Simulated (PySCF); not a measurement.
Theory: delta-SCF UKS SCAN, pcX-2 on the ionised atom, pcseg-1 elsewhere, spin-free X2C (PySCF 2.14.0). Geometries: PBE0-D3(BJ)/def2-SVP; isolated species, one conformer each. Values against the vacuum level.

(1) Rank by computed C 1s binding energy, lowest first.
A. C6 in `[CH2:1]=[CH:2][CH2:3][O:4][C:5]([CH3:6])=[O:7]`
B. C6 in `[CH3:1][S:2][c:3]1[cH:4][cH:5][cH:6][n+:7]([AlH3-:8])[cH:9]1`
C. C3 in `[CH3:1][CH2:2]/[CH:3]=[CH:4]\[F:5]`
D. C3 in `[CH3:1]/[CH:2]=[C:3](\[CH3:4])[F:5]`

Answers

(1) C (290.55 eV), A (291.23 eV), B (291.67 eV), D (292.50 eV).

From the lowest up, the atoms are bonded to: C (double bond), C and H (290.55); C and 3 H (291.23); N (aromatic in the SMILES), C (aromatic in the SMILES) and H (291.67); F, C (double bond) and C (292.50).

Time and hardware: 4 timed runs behind this (inputs of 12 to 19 atoms) took 48 s to 7.5 min of wall time each, on one thread of Arm Neoverse N1 (where recorded). Some hosts were shared, so the times are rough.
